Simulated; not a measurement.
Ionisation ladder of americium, from Am LXXI to Am LXXIV. Each ion is in the ground configuration listed by NIST, and IE = E(next ion) - E(this ion). Method: scalar-relativistic Kohn-Sham, PBEsol, spin-polarised, spherical densities, finite nucleus; open shells are filled with parallel spins first (spin-orbit coupling, left out, can overturn this in heavy ions); Fermi nuclear charge, rms radius 5.9048 fm; computed with a radial shooting solver on a logarithmic mesh with Libxc functionals.

species,configuration,"IE, Delta-SCF (eV)",-e(HOMO) (eV),HOMO,"IE, NIST (eV)",kind,error (eV)
Am LXXI,[Ar] 3d7,8671.5,8588.0,3d down,8590,theory,+81.5
Am LXXII,[Ar] 3d6,8849.9,8766.2,3d down,8770,theory,+79.9
Am LXXIII,[Ar] 3d5,9079.6,8993.0,3d up,8950,theory,+129.6
Am LXXIV,[Ar] 3d4,9264.2,9177.2,3d up,9380,theory,-115.8

Reference values: NIST Atomic Spectra Database (exp. = measured, semi-emp. = semi-empirical, theory = theoretical value adopted there). The ionisation energy per charge of the ion left behind rises most, in proportion, at Am LXXIII ([Ar] 3d5), from 122.91 to 124.38 eV. Open shells are spherical and high-spin; term and fine-structure splittings are not resolved. Spin-orbit splitting is averaged out at the scalar-relativistic level.

Cost: 5 timed runs behind this took 0.13 to 4 s of wall time each (median 0.14 s), on one thread (processor not recorded).
